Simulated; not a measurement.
`C[SiH](F)[SiH2]F` + CH₄ → `C[SiH2][SiH](C)F` + H–F  (formal exchange of groups at the Si–F bond)

Gas-phase electronic energies from the program, PBE0-D4/def2-TZVP geometries. CCSD(T)/CBS adds triple-zeta CCSD(T) − MP2 to the extrapolated MP2 energy (def2 sets, frozen cores). This one scheme is used for every species. Functionals use def2-TZVPP. Each species was taken in one conformer, which may not be the lowest.

`C[SiH](F)[SiH2]F`:

Z-matrix (Å, degrees):
```
C
Si 1 1.858
H 1 1.094 2 109.7
H 1 1.092 2 111.3 3 119.6
H 1 1.093 2 110.9 3 -119.5
F 2 1.611 1 109.4 3 -179.5
Si 2 2.356 1 112.1 3 -61.1
H 2 1.488 1 110.5 3 62.9
F 7 1.611 2 107.7 1 57.6
H 7 1.486 2 112.9 1 176.5
H 7 1.488 2 111.8 1 -60.4
```

CH₄:

Z-matrix (Å, degrees):
```
C
H 1 1.090
H 1 1.090 2 109.5
H 1 1.090 2 109.5 3 -120.0
H 1 1.090 2 109.5 3 120.0
```

`C[SiH2][SiH](C)F`:

Cartesian coordinates in Å:
```
C -0.630 -2.279 -0.986
Si -0.662 -0.405 -0.904
Si 0.571 0.418 0.914
C 0.663 2.276 0.964
F 2.072 -0.168 0.813
H 0.397 -2.640 -1.082
H -1.059 -2.714 -0.081
H -1.202 -2.642 -1.843
H -2.065 0.085 -0.759
H -0.121 0.180 -2.166
H 0.011 -0.093 2.199
H 1.272 2.612 1.806
H 1.093 2.676 0.044
H -0.340 2.696 1.081
```

H–F:

```xyz
2

F    -0.234    0.315    0.240
H     0.234   -0.315   -0.240
```

| species | LC-ωPBE energy (Eh) |
| --- | --- |
| `C[SiH](F)[SiH2]F` | -820.33277 |
| CH₄ | -40.51009 |
| `C[SiH2][SiH](C)F` | -760.35459 |
| H–F | -100.44042 |

Question: Work out ΔE.

Answer: ΔE = (-760.35459) + (-100.44042) − (-820.33277) − (-40.51009) = 0.04785 Eh = +30.0 kcal/mol. CCSD(T)/CBS gives +29.7 kcal/mol.

Largest T1 diagnostic among the species: 0.012.

In def2-TZVPP, CCSD(T) changes the Hartree–Fock value by −6.6 kcal/mol (the triples alone add −0.8 kcal/mol) and MP2 changes it by −6.6 kcal/mol. Leaving LDA and LC-ωPBE aside and taking each functional with its dispersion term where it has one, the values, not all of them listed here, spread over 5.7 kcal/mol, from revPBE-D4 to BHLYP-D4. LDA lies −1.7 kcal/mol from PBE without D4.

Wall times of runs on species here (2 to 14 atoms): revPBE-D4/def2-TZVPP single point (4 runs), 0.15 to 1.9 s each on 2 to 4 threads; PBE-D4/def2-TZVPP single point (4 runs), 0.2 to 2.4 s each on 2 to 4 threads; BHLYP-D4/def2-TZVPP single point (4 runs), 0.2 to 3.2 s each on 2 to 4 threads; LC-wPBE/def2-TZVPP single point, 1.8 s on 4 threads; PBE0-D4/def2-TZVP vibrational analysis (4 runs), 1.2 s to 2.2 min each on 2 to 4 threads; CCSD(T)/def2-TZVPP single point (4 runs), 0.25 s to 4.3 min each on 2 to 4 threads. They ran on AMD EPYC 9R45 or Arm Neoverse V1 (where recorded). Some hosts were shared, so the times are rough. The program was a development build.
